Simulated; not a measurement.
Reaction (substitution at a C–B bond): `CNB(C)[SiH3]` + `[AlH2][NH][AlH2]` → `C[N]([AlH2])[AlH2]` + `CNB[SiH3]`

Program: an electronic-structure code. Geometries: PBE0-D4/def2-TZVP. ΔE: electronic, gas phase. CCSD(T)/CBS adds triple-zeta CCSD(T) − MP2 to the extrapolated MP2 energy (def2 sets, frozen cores). Functionals use def2-TZVPP. One conformer a species, not always the lowest.

`CNB(C)[SiH3]`:

```xyz
15

C     0.391    2.047   -0.799
N     0.553    0.935    0.111
B    -0.075   -0.310    0.101
C    -1.140   -0.743   -0.973
Si    0.457   -1.589    1.582
H     1.332    2.285   -1.306
H    -0.349    1.804   -1.558
H     0.055    2.944   -0.271
H     1.222    1.122    0.842
H    -2.085   -0.997   -0.480
H    -0.817   -1.664   -1.472
H    -1.360   -0.007   -1.750
H    -0.710   -2.009    2.413
H     1.068   -2.843    1.049
H     1.458   -0.975    2.510
```

`[AlH2][NH][AlH2]`:

```xyz
8

Al    1.508    0.363    0.475
N    -0.219    0.562    0.069
Al   -1.397   -0.648   -0.510
H     2.140   -1.079    0.317
H     2.330    1.625    0.971
H    -0.585    1.501    0.185
H    -2.889   -0.192   -0.793
H    -0.888   -2.132   -0.713
```

`C[N]([AlH2])[AlH2]`:

Z-matrix (Å, degrees):
```
C
N 1 1.467
H 1 1.095 2 111.6
H 1 1.095 2 111.9 3 119.9
H 1 1.095 2 111.9 3 -119.8
Al 2 1.790 1 119.3 3 94.0
Al 2 1.790 1 119.4 3 -89.8
H 6 1.582 2 118.3 1 -178.0
H 6 1.587 2 117.8 1 2.6
H 7 1.586 2 117.9 1 -2.7
H 7 1.582 2 118.3 1 178.0
```

`CNB[SiH3]`:

Cartesian coordinates in Å:
```
C 1.053 0.712 1.713
N 0.082 0.241 0.750
B 0.320 -0.111 -0.567
Si -1.188 -0.746 -1.742
H 0.799 1.712 2.077
H 2.032 0.755 1.238
H 1.114 0.042 2.576
H -0.855 0.178 1.120
H 1.448 -0.021 -0.969
H -1.365 0.131 -2.936
H -0.947 -2.127 -2.251
H -2.492 -0.765 -1.009
```

| level | ΔE (kcal/mol) |
| --- | --- |
| ωB97M-V | 22.7 |
| BHLYP | 22.4 |

Q: What does CCSD(T)/CBS give? (Best estimate.)

A: The calculation gave: +22.8 kcal/mol. The listed levels differ from it by -0.1, -0.4 kcal/mol.

Q: What do rigid-rotor, harmonic-oscillator terms from PBE0-D4/def2-TZVP frequencies (298.15 K, 1 bar) make of the CCSD(T)/CBS value? (Best estimate.)

A: the program gave: ΔZPE = -0.1 kcal/mol, ΔH = +22.6 kcal/mol, ΔS = 2 J/(mol·K), ΔG = +22.4 kcal/mol. Modes under 50 cm⁻¹ make the entropy rough.

Largest T1 diagnostic among the species: 0.014.

From BLYP to BHLYP (50 % exact exchange), in def2-TZVPP and without D4, ΔE moves by +1.2 kcal/mol. At CCSD(T), def2-SVP lies −2.6 kcal/mol from the extrapolated value and def2-TZVPP −0.5 kcal/mol.

CCSD(T)/CBS has its own doubt, a few kJ/mol and more with outer-core shells, so smaller differences from it don't rank the levels.

Wall times of runs on species here (8 to 15 atoms): PBE0-D4/def2-TZVPP single point (4 runs), 2.2 to 4.8 s each; CCSD(T)/def2-SVP single point (4 runs), 1.1 to 9.5 s each; B97M-V/def2-TZVPP single point (4 runs), 5.5 to 16 s each; PBE0-D4/def2-TZVP relaxation (4 runs), 11 to 38 s each; PBE0-D4/def2-TZVP vibrational analysis (4 runs), 60 s to 4.3 min each; CCSD(T)/def2-TZVPP single point (4 runs), 14 s to 17 min each. They ran on 2 to 4 threads of Arm Neoverse V1 or Intel Xeon at 2.8 GHz (where recorded). Some hosts were shared, and the program was a development build.
